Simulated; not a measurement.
Ideal-gas functions of AlFGeH2O (`[F][GeH]1[O][AlH]1`) at 600 K and 1 bar, from a frequency run at PBE0-D4/def2-TZVP.

Molar mass 136.61 g/mol, point group C1 (symmetry number 1), electronic degeneracy 1, moments of inertia 53.772, 201.995, 207.759 u Å². Harmonic wavenumbers (cm⁻¹, unscaled): 139, 212, 363, 406, 426, 617, 628, 679, 738, 868, 1975, 2111.

Use S(trans) = R[1.5 ln M + 2.5 ln T − 1.1517]; rotational temperatures θ = 24.2544 K / I; S(rot) = R[ln(√π/σ · √(T³/θAθBθC)) + 1.5]; for each mode x = 1.438777 ν̃/T, S = R[x/(eˣ − 1) − ln(1 − e⁻ˣ)] and H = RT x/(eˣ − 1); 1 cm⁻¹ = 0.0119627 kJ/mol; R = 8.31446 J/(mol·K).

By hand: the entropy, in J/(mol·K).

Translation 184.7. Rotation: θ = 0.4511, 0.1201, 0.1167 K, giving 118.1. Vibration, mode by mode: 17.49, 14.03, 9.73, 8.86, 8.49, 5.78, 5.65, 5.12, 4.58, 3.57, 0.42, 0.32, in all 84.0. Electronic 0.0. Sum 386.8 J/(mol·K).

By hand: H − E and G − E in kJ/mol, counted from the electronic energy.

Zero-point energy ½ × 9162 × 0.0119627 = 54.8; thermal vibration 26.9; translation, rotation and pV give 4 RT = 20.0. H − E = 101.7 kJ/mol, and G − E = 101.7 − 600 × 386.8/1000 = -130.4 kJ/mol.

Vibration gives 22 % of the entropy, 17.5 J/(mol·K) of it from the mode under 150 cm⁻¹: soft modes count most, and the harmonic formula is weakest for them. The sum counts one conformer and one mirror image; others add a mixing term.

Wall times of runs on this molecule (6 atoms): PBE0-D4/def2-TZVP relaxation, 53 s; PBE0-D4/def2-TZVP vibrational analysis, 2.6 min. They ran on 2 threads of Arm Neoverse N1. The hosts were shared, so the times are rough. The program was a development build.
